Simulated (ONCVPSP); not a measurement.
# PBEsol ONCV dataset for bismuth, fully relativistic all-electron reference.

```
Element                 : Bi (Z = 83)
Generator               : ONCVPSP 4.0.1
Type                    : optimised norm-conserving Vanderbilt (ONCV)
Functional              : PBEsol
Relativity              : fully relativistic
Frozen core             : [Xe] 4f14
Valence charge          : 15
Reference configuration : 5d10 6s2 6p2.5 (charge +0.5)
Partial waves           : 6s: rc 1.50 bohr, ncon 5, nbas 8, qcut 3.4 1/bohr, 2 projectors, debl 2.1 Ha; 6p: rc 2.15 bohr, ncon 4, nbas 7, qcut 3.9 1/bohr, 2 projectors, debl 3 Ha; 5d: rc 1.55 bohr, ncon 4, nbas 9, qcut 8.2 1/bohr, 2 projectors, debl 1.2 Ha
Local potential         : polynomial inside 1.20 bohr (lpopt 5, dvloc0 0 Ha)
Core correction         : polynomial model core, fcfact 0.45
```

Open shells are filled in proportion to 2j + 1.

**Question.** Does the generator finish with these settings?

**Answer.** No. ONCVPSP 4.0.1 stopped with "optimize: ERROR ps0norm > uunorm, code will stop": the continuity conditions at rc already need more norm inside rc than the all-electron wave has, so norm conservation cannot be met. It happened in the s channel.

Run time: the ONCVPSP run behind this lasted 0.37 s of wall time on one thread (processor not recorded).
